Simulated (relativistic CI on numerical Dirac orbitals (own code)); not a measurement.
**Energy levels of Ac50+**

Computed by Dirac-Coulomb-Breit CI, orbitals from a KLI potential per configuration, a model potential for QED, unscaled Slater integrals (own radial code, finite nucleus).

Configuration list (outside the closed core [Ar] 3d10): 4s2 4p6 4d3, 4s2 4p6 4d2 4f, 4s2 4p5 4d4, 4s 4p6 4d4, 4s 4p6 4d3 4f, 4s2 4p6 4d2 5s, 4s2 4p6 4d 4f 5s, 4s2 4p6 4d2 5p, 4s2 4p6 4d2 5d, 4s2 4p5 4d3 5s, 4s2 4p6 4d 4f2, 4s2 4p6 4f3, 4s 4p6 4d 4f3, 4s2 4p6 4f2 5s, 4s2 4p6 4f2 5p, 4s2 4p6 4d 5s2, 4s2 4p6 4f 5s2, 4s 4p6 4d 4f 5s2, 4s2 4p6 5s2 5p. Double excitations out of closed p, d and f shells are left out; levels of such configurations are missing from the list, as are those of other unlisted configurations, and high levels can miss mixing partners. These lack a partner that the ground configuration has and come out too high: 4s2 4p6 4d2 5d, 4s2 4p5 4d3 5s.

The lowest level is 4s2 4p6 4d3 4F_3/2, with 41 % of that term; Hund's rules for 4s2 4p6 4d3 give 4F with J = 3/2, in agreement.

| No. | Configuration | Term | J | E (eV) | % | Next component (%) | jj configuration (%) |
| --- | --- | --- | --- | --- | --- | --- | --- |
| 1 | 4s2 4p6 4d3 | 4F | 3/2 | 0.000 | 41 | 41 2D | 4d3/2^3 (99) |
| 2 | 4s2 4p6 4d3 | 4F | 5/2 | 44.927 | 80 | 18 2D | 4d3/2^2 4d5/2 (99) |
| 3 | 4s2 4p6 4d3 | 4P | 3/2 | 47.800 | 38 | 33 4F | 4d3/2^2 4d5/2 (99) |
| 4 | 4s2 4p6 4d3 | 4P | 1/2 | 50.674 | 57 | 43 2P | 4d3/2^2 4d5/2 (100) |
| 5 | 4s2 4p6 4d3 | 2G | 7/2 | 50.721 | 50 | 29 4F | 4d3/2^2 4d5/2 (98) |
| 6 | 4s2 4p6 4d3 | 2H | 9/2 | 50.835 | 48 | 41 2G | 4d3/2^2 4d5/2 (100) |
| 7 | 4s2 4p6 4d3 | 2D | 5/2 | 62.978 | 48 | 28 4P | 4d3/2^2 4d5/2 (98) |
| 8 | 4s2 4p6 4d3 | 4F | 7/2 | 94.489 | 69 | 28 2G | 4d3/2 4d5/2^2 (99) |
| 9 | 4s2 4p6 4d3 | 4F | 9/2 | 97.408 | 49 | 40 2H | 4d3/2 4d5/2^2 (99) |
| 10 | 4s2 4p6 4d3 | 4P | 3/2 | 99.173 | 40 | 37 2D | 4d3/2 4d5/2^2 (100) |
| 11 | 4s2 4p6 4d3 | 2P | 1/2 | 100.826 | 57 | 43 4P | 4d3/2 4d5/2^2 (100) |
| 12 | 4s2 4p6 4d3 | 4P | 5/2 | 101.242 | 44 | 34 2D | 4d3/2 4d5/2^2 (98) |
| 13 | 4s2 4p6 4d3 | 2H | 11/2 | 102.701 | 100 |  | 4d3/2 4d5/2^2 (100) |
| 14 | 4s2 4p6 4d3 | 2F | 5/2 | 106.407 | 43 | 42 2D | 4d3/2 4d5/2^2 (99) |
| 15 | 4s2 4p6 4d3 | 2F | 7/2 | 106.711 | 76 | 22 2G | 4d3/2 4d5/2^2 (99) |
| 16 | 4s2 4p6 4d3 | 2D | 3/2 | 116.827 | 82 | 13 2P | 4d3/2 4d5/2^2 (98) |
| 17 | 4s2 4p6 4d3 | 2G | 9/2 | 146.715 | 48 | 40 4F | 4d5/2^3 (99) |
| 18 | 4s2 4p6 4d3 | 2P | 3/2 | 153.177 | 44 | 39 2D | 4d5/2^3 (98) |
| 19 | 4s2 4p6 4d3 | 2D | 5/2 | 158.428 | 58 | 22 2F | 4d5/2^3 (98) |
| 20 | 4p5 4d4(3P) | 4P° | 3/2 | 216.024 | 20 | 19 4D° | 4p3/2^3 4d3/2^4 (96) |
| 21 | 4p5 4d4(3P) | 4D° | 5/2 | 256.237 | 26 | 26 6D° | 4p3/2^3 4d3/2^3 4d5/2 (96) |
| 22 | 4p5 4d4(5D) | 4P° | 1/2 | 261.250 | 27 | 22 2P° | 4p3/2^3 4d3/2^3 4d5/2 (97) |
| 23 | 4p5 4d4(3P) | 4D° | 7/2 | 261.863 | 23 | 21 2F° | 4p3/2^3 4d3/2^3 4d5/2 (94) |
| 24 | 4p5 4d4(3P) | 2D° | 3/2 | 262.334 | 26 | 22 4F° | 4p3/2^3 4d3/2^3 4d5/2 (97) |
| 25 | 4p5 4d4(3F) | 4F° | 9/2 | 262.349 | 28 | 21 4G° | 4p3/2^3 4d3/2^3 4d5/2 (96) |
| 26 | 4p5 4d4(3F) | 4G° | 11/2 | 265.615 | 31 | 28 2H° | 4p3/2^3 4d3/2^3 4d5/2 (97) |
| 27 | 4p5 4d4(1G) | 2G° | 7/2 | 266.429 | 22 | 20 2F° | 4p3/2^3 4d3/2^3 4d5/2 (95) |
| 28 | 4p5 4d4(3G) | 4F° | 5/2 | 269.287 | 23 | 22 2F° | 4p3/2^3 4d3/2^3 4d5/2 (95) |
| 29 | 4p5 4d4(3F) | 4D° | 3/2 | 271.327 | 22 | 18 4P° | 4p3/2^3 4d3/2^3 4d5/2 (92) |
| 30 | 4p5 4d4(3F) | 4D° | 5/2 | 273.416 | 23 | 17 4F° | 4p3/2^3 4d3/2^3 4d5/2 (93) |

Energies count from the lowest computed level; ° marks odd parity. Percentages are summed over parent terms; the parents shown are those of the largest component, closed shells are left out there. Filled j subshells are mostly left out of the jj labels.

The mean weight of the leading LS term, summed over parents, in these 30 levels is 45 %, and that of the leading jj configuration (from the same eigenvectors) 98 %, so jj coupling describes them better and the LS labels are nominal.

At this charge energies of transitions that change n are usually good to better than 1 %, and those within a shell (Δn = 0) to a few per cent.

LS names give the leading component of a level, which can be under half, so a name can repeat, a term be missing and a line seem to break the LS rules.

Cost: the run behind this took 1.8 s (wall time) on one thread of Intel Xeon Platinum 8375C (Ice Lake). The host was shared, so the time is rough.
